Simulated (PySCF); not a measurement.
One of the candidates below gave these computed data.

All candidates are C5H9FSi2.

| technique | computed result |
| --- | --- |
| Polarisability | 107.6 au [CAM-B3LYP/def2-SVPD] |
| Triplet | lowest triplet excitation (Tamm–Dancoff): 5.00 eV [TDA CAM-B3LYP/def2-SVPD] |
| Dipole | 1.78 D [CAM-B3LYP/def2-SVPD] |
| Rotational structure | rotational constants A, B, C: 2.499, 0.706, 0.633 GHz [GFN2-xTB] |
| 1H NMR | chemical shifts (computed TMS as zero) by class: 5.78 (1 H), 5.04 (1 H), 2.15 (3 H), 1.10 (2 H), 0.84 (2 H) ppm [GIAO PBE0/pcSseg-1] |
| NMR, other nuclei | isotropic shieldings of nuclei other than C and H, by class: 356 (1 F), 321 (1 Si), 396 (1 Si) ppm [GIAO PBE0/pcSseg-1] |
| 13C NMR | chemical shifts (computed TMS as zero) by class: 115.7 (1 C), 85.1 (1 C), 13.5 (2 C), 6.1 (1 C) ppm [GIAO PBE0/pcSseg-1] |
| UV, first state | lowest singlet excitation: 5.90 eV (210 nm, f = 0.000) [TDDFT CAM-B3LYP/def2-SVPD] |

Electronic properties: PySCF, gas phase, density fitting. Levels stand in brackets. Isolated species at its GFN2-xTB geometry, gas phase. NMR classes are plain means over equivalent atoms (diastereotopic ones count apart unless rotation or inversion swaps them), as if these changed places fast.

Question: Which candidate is it?
A. `C#C[Si@@H]1C[SiH2][C@H](F)C1`
B. `CC#C[Si@H]1C[Si@@H](F)C1`
C. `C#C[SiH2][Si@H]1C[C@@H](F)C1`
D. `C=C[Si@@H]1[SiH2]C(F)=C1C`
E. `C#C[C@@H]1CC[SiH2][Si@H]1F`

Answer: B. It is `CC#C[Si@H]1C[Si@@H](F)C1`. Numbering: `[CH3:1][C:2]#[C:3][Si@H:4]1[CH2:5][Si@@H:6]([F:7])[CH2:8]1`. Its formula, C5H9FSi2, gives 3 degrees of unsaturation: 1 ring and 2 π bonds in the structure found. 5 carbons fall into 4 classes; from least to most shielded: alkyne carbon [C2] (115.7 ppm), alkyne carbon [C3] (85.1 ppm), ring sp3 carbon bound to silicon [C5/C8] (13.5 ppm, 2 C), propargylic carbon [C1] (6.1 ppm). Hydrogen classes from least to most shielded: 1 H on a fluorine-bound silicon, Si6 (5.78 ppm), 1 H on an SiH silicon, Si4 (5.04 ppm), 3 H on a propargylic carbon, C1 (2.15 ppm), 2 H on 2 like atoms (sp3 carbon bound to silicon), C5/C8 (1.10 ppm), 2 H on 2 like atoms (sp3 carbon bound to silicon), C5/C8 (0.84 ppm). The other shieldings belong to: 356 ppm, silicon-bound fluorine [F7]; 321 ppm, fluorine-bound silicon [Si6]; 396 ppm, SiH silicon [Si4]. By its constants the optimised geometry is an asymmetric top.

The others, at the same levels:
- `C#C[C@@H]1CC[SiH2][Si@H]1F` fails: it has 5 carbon classes against 4; its computed 13C shifts are 87.8 (1 C), 77.4 (1 C), 32.7 (1 C), 25.6 (1 C), 11.0 (1 C) ppm, 1H shifts are 5.70 (1 H), 3.82 (1 H), 3.73 (1 H), 2.69 (1 H), 2.49 (1 H), 1.71 (1 H), 1.50 (1 H), 1.41 (1 H), 1.37 (1 H) ppm and lowest singlet excitation is 5.68 eV (218 nm, f = 0.001) (against 5.90 eV).
- `C#C[SiH2][Si@H]1C[C@@H](F)C1` fails: its computed 13C shifts are 106.9 (1 C), 91.1 (1 C), 82.8 (1 C), 23.3 (2 C) ppm, 1H shifts are 5.33 (1 H), 4.52 (1 H), 4.48 (2 H), 2.06 (2 H), 1.98 (1 H), 1.77 (2 H) ppm and rotational constant A is 4.049 GHz (against 2.499 GHz).
- `C#C[Si@@H]1C[SiH2][C@H](F)C1` fails: it has 5 carbon classes against 4; its computed 13C shifts are 105.1 (1 C), 92.5 (1 C), 89.1 (1 C), 24.5 (1 C), -11.5 (1 C) ppm, 1H shifts are 5.29 (1 H), 4.73 (1 H), 4.45 (1 H), 4.34 (1 H), 2.07 (1 H), 2.03 (1 H), 1.61 (1 H), 0.28 (1 H), 0.00 (1 H) ppm and smallest rotational constant is 0.730 GHz (against 0.633 GHz).
- `C=C[Si@@H]1[SiH2]C(F)=C1C` fails: it has 5 carbon classes against 4; its computed 13C shifts are 178.8 (1 C), 150.5 (1 C), 144.1 (1 C), 139.2 (1 C), 15.3 (1 C) ppm, 1H shifts are 6.62 (1 H), 6.43 (1 H), 6.26 (1 H), 4.90 (1 H), 4.77 (1 H), 4.67 (1 H), 2.03 (3 H) ppm and rotational constant A is 1.827 GHz (against 2.499 GHz).

Each candidate is one conformer, not necessarily the lowest. Dipoles, sizes and rotational constants follow the conformer. The torsions of the flexible species, by atom-mapped SMILES:
- `[CH:1]#[C:2][SiH2:3][Si@H:4]1[CH2:5][C@@H:6]([F:7])[CH2:8]1`: C2–Si3–Si4–C5 108°
- `[CH2:1]=[CH:2][Si@@H:3]1[SiH2:4][C:5]([F:6])=[C:7]1[CH3:8]`: C1–C2–Si3–Si4 64°

The conformers of `C#C[C@@H]1CC[SiH2][Si@H]1F` and `C#C[Si@@H]1C[SiH2][C@H](F)C1` aren't listed.

Run times: 10 timed runs behind this (inputs of 17 atoms) took 33 s to 2.4 min of wall time each (median 1.8 min), on one thread of various Arm Neoverse and Intel Xeon processors. Among them: PBE0/pcSseg-1 NMR shielding (5 runs), 33 s to 2.1 min each; TDDFT CAM-B3LYP/def2-SVPD (2 runs), 1.9 to 2.1 min each; TDDFT PBE0/def2-SVPD, 2.4 min. Each time covers all that its run computed. The hosts were shared with other jobs, which can slow a run.
